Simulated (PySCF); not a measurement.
Si(F)(NHSiH3)2(Cl) (ClFH₈N₂Si₃), SMILES F[Si](N[SiH3])(N[SiH3])Cl. Atoms are numbered in the order given.

```xyz
15

F      0.4429    -0.3995    -1.6951
Si     0.0575    -0.0658    -0.1560
Cl    -0.7071     1.8479    -0.1839
N     -1.1895    -1.0367     0.4771
Si    -2.8904    -0.6482     0.6878
N      1.5427    -0.2380     0.6619
Si     3.1398    -0.2918    -0.0669
H     -0.9255    -1.9912     0.7079
H     -3.5539    -1.9270     1.0798
H     -3.5013    -0.1354    -0.5718
H     -3.1018     0.3595     1.7678
H      1.5137    -0.2016     1.6762
H      4.1180    -0.1639     1.0533
H      3.3819    -1.5808    -0.7791
H      3.3334     0.8275    -1.0332
```
Charge 0, spin multiplicity 1.

Coordinates come from a PBE0-D3(BJ)/def2-SVP optimisation. The values are those of a single conformer.

Method: M06-2X/def2-TZVP (PySCF).

ESP charges are fitted to the potential on shells at 1.4 to 2.0 van der Waals radii. Atomic charges (e):

```json
[
 {"atom": "F1", "IAO": "[?]", "Löwdin": "0.01", "meta-Löwdin": "-0.52", "ESP fit": "-0.23"},
 {"atom": "Si2", "IAO": "[?]", "Löwdin": "-0.38", "meta-Löwdin": "1.37", "ESP fit": "0.62"},
 {"atom": "Cl3", "IAO": "-0.34", "Löwdin": "0.26", "meta-Löwdin": "-0.32", "ESP fit": "-0.14"},
 {"atom": "N4", "IAO": "-0.99", "Löwdin": "-0.20", "meta-Löwdin": "-0.84", "ESP fit": "-0.63"},
 {"atom": "Si5", "IAO": "0.80", "Löwdin": "0.18", "meta-Löwdin": "0.64", "ESP fit": "0.27"},
 {"atom": "N6", "IAO": "-0.99", "Löwdin": "-0.20", "meta-Löwdin": "-0.84", "ESP fit": "-0.63"},
 {"atom": "Si7", "IAO": "0.80", "Löwdin": "0.20", "meta-Löwdin": "0.65", "ESP fit": "0.27"},
 {"atom": "H8", "IAO": "[?]", "Löwdin": "0.19", "meta-Löwdin": "0.25", "ESP fit": "0.37"},
 {"atom": "H9", "IAO": "-0.14", "Löwdin": "-0.04", "meta-Löwdin": "-0.11", "ESP fit": "-0.05"},
 {"atom": "H10", "IAO": "-0.14", "Löwdin": "-0.04", "meta-Löwdin": "-0.11", "ESP fit": "-0.03"},
 {"atom": "H11", "IAO": "-0.15", "Löwdin": "-0.04", "meta-Löwdin": "-0.11", "ESP fit": "-0.05"},
 {"atom": "H12", "IAO": "[?]", "Löwdin": "0.19", "meta-Löwdin": "0.25", "ESP fit": "0.35"},
 {"atom": "H13", "IAO": "-0.14", "Löwdin": "-0.04", "meta-Löwdin": "-0.11", "ESP fit": "-0.05"},
 {"atom": "H14", "IAO": "-0.15", "Löwdin": "-0.04", "meta-Löwdin": "-0.11", "ESP fit": "-0.04"},
 {"atom": "H15", "IAO": "-0.14", "Löwdin": "-0.04", "meta-Löwdin": "-0.11", "ESP fit": "-0.03"}
]
```

### Question
Some entries are withheld; supply them. (The exact figures need the calculation; the answer reports its results.)

### Answer

- F1, IAO: -0.55
- Si2, IAO: 1.54
- H8, IAO: 0.29
- H12, IAO: 0.29

### Question
Give the Mayer and Wiberg (Löwdin basis) orders of the bonds. (An estimate is asked for; the answer gives what the named calculation found.)

### Answer

```tsv
bond	Mayer	Wiberg
F1–Si2	1.06	1.64
Si2–Cl3	1.15	1.75
Si2–N4	1.19	1.45
N4–Si5	1.02	1.36
Si2–N6	1.18	1.43
N6–Si7	1.03	1.36
N4–H8	0.88	0.87
Si5–H9	0.96	0.96
Si5–H10	0.96	0.96
Si5–H11	0.96	0.97
N6–H12	0.88	0.88
Si7–H13	0.96	0.96
Si7–H14	0.96	0.97
Si7–H15	0.96	0.96
```
